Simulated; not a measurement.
Values are calculated unless marked as measured or tabulated.
Db13+, 92 electrons, occupied as [Rn] 5f6.

Level of theory: scalar-relativistic Kohn-Sham, BLYP, spin-polarised, spherical densities, finite nucleus; open shells are filled with parallel spins first (spin-orbit coupling, left out, can overturn this in heavy ions); Fermi nuclear charge, rms radius 5.96 fm (estimated from 0.836 A^(1/3) + 0.57 fm) (a radial shooting solver on a logarithmic mesh with Libxc functionals).

Energy parts (hartree):
| part | energy |
|---|---|
| total | -39396.3892 |
| kinetic | 49605.2062 |
| electron-nucleus | -101826.3476 |
| Hartree | 13418.3547 |
| exchange-correlation | -593.6024 |

Orbitals (lengths in bohr, moments of r in powers of bohr; <r^-3> diverges for s and p1/2):
| orbital | occ. | eigenvalue (hartree) | <r^4> | <r^-3> |
|---|---|---|---|---|
| 1s up | 1 | -5949.957 | 9.316e-08 | - |
| 1s down | 1 | -5949.957 | 9.316e-08 | - |
| 2s up | 1 | -1182.286 | 0.00001185 | - |
| 2s down | 1 | -1182.283 | 0.00001185 | - |
| 2p up | 3 | -928.8499 | 0.00001275 | 85360 |
| 2p down | 3 | -928.8473 | 0.00001275 | 85360 |
| 3s up | 1 | -318.2132 | 0.0004178 | - |
| 3s down | 1 | -318.1567 | 0.0004177 | - |
| 3p up | 3 | -249.8483 | 0.0005653 | 21850 |
| 3p down | 3 | -249.7868 | 0.0005652 | 21850 |
| 3d up | 5 | -202.4148 | 0.0004476 | 2102 |
| 3d down | 5 | -202.3653 | 0.0004474 | 2103 |
| 4s up | 1 | -94.41265 | 0.007921 | - |
| 4s down | 1 | -94.37716 | 0.007921 | - |
| 4p up | 3 | -72.18852 | 0.01200 | 6164 |
| 4p down | 3 | -72.15913 | 0.01198 | 6162 |
| 4d up | 5 | -54.10804 | 0.01460 | 554.5 |
| 4d down | 5 | -54.07432 | 0.01457 | 554.4 |
| 4f up | 7 | -36.47135 | 0.01393 | 129.6 |
| 4f down | 7 | -36.41751 | 0.01388 | 129.5 |
| 5s up | 1 | -29.96141 | 0.1183 | - |
| 5s down | 1 | -29.80010 | 0.1175 | - |
| 5p up | 3 | -22.60616 | 0.1991 | 1716 |
| 5p down | 3 | -22.40979 | 0.1983 | 1727 |
| 5d up | 5 | -16.07749 | 0.3295 | 137.8 |
| 5d down | 5 | -15.86780 | 0.3307 | 138.3 |
| 5f up | 6 | -9.86714 | 0.6851 | 24.44 |
| 5f down | 0 | -9.66555 | 0.7059 | 24.31 |
| 6s up | 1 | -11.38120 | 1.629 | - |
| 6s down | 1 | -11.24194 | 1.670 | - |
| 6p up | 3 | -9.03339 | 2.948 | 462.0 |
| 6p down | 3 | -8.93679 | 3.031 | 450.2 |

The highest occupied level is 6p down at -243.18 eV. The configuration is held as typed, so some empty levels lie below it. Summed over all electrons, <r^2> = 26.00 bohr^2, which gives a Langevin (diamagnetic) susceptibility term of -20.6 x 10^-6 cm^3/mol. The electron density at the nucleus is 2.138e+07 e/bohr^3 (large components only). The spin density at the nucleus is -48.6 e/bohr^3 (1s 0.1, 2s -11.7, 3s -77.5, 4s 69.7, 5s -207.2, 6s 178.0). The density falls to 0.001 e/bohr^3 at r = 2.38 bohr. Spin moment in Bohr magnetons: 6.

Timing: the run behind this took 0.3 s on one thread (processor not recorded).
